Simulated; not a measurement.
Species: Ra. Configuration: [Rn] 7s1 7d1 (not the ground configuration). Calculated with a radial shooting solver on a logarithmic mesh with Libxc functionals: scalar-relativistic Kohn-Sham, SCAN, spin-polarised, spherical densities, finite nucleus; open shells are filled with parallel spins first (spin-orbit coupling, left out, can overturn this in heavy ions); meta-GGA in the generalised Kohn-Sham scheme; Fermi nuclear charge, rms radius 5.7211 fm.

Normalised radial functions P(r) = r R(r), r in bohr:

r,7d up
0.004005,0.0000
0.005695,0.0001
0.008097,0.0003
0.01161,0.0008
0.0165,0.0018
0.02347,0.0041
0.03363,0.0086
0.04782,0.0157
0.068,0.0241
0.09747,0.0271
0.1386,0.0138
0.1971,-0.0167
0.2825,-0.0390
0.4016,-0.0164
0.5711,0.0392
0.8186,0.0622
1.164,0.0091
1.655,-0.0793
2.353,-0.1308
3.373,-0.1027
4.796,0.0099
6.819,0.1678
9.775,0.3015
13.9,0.2949
19.76,0.1467
28.33,0.0261
40.28,0.0017

7d up: eigenvalue -0.687 eV, 4 radial nodes at r = 0.165, 0.449, 1.21, 4.69 bohr, <r> = 12.7 bohr, 90 % of the charge inside 18.2 bohr.

Run time: the calculation behind this took 0.57 s of wall time on one thread (processor not recorded).
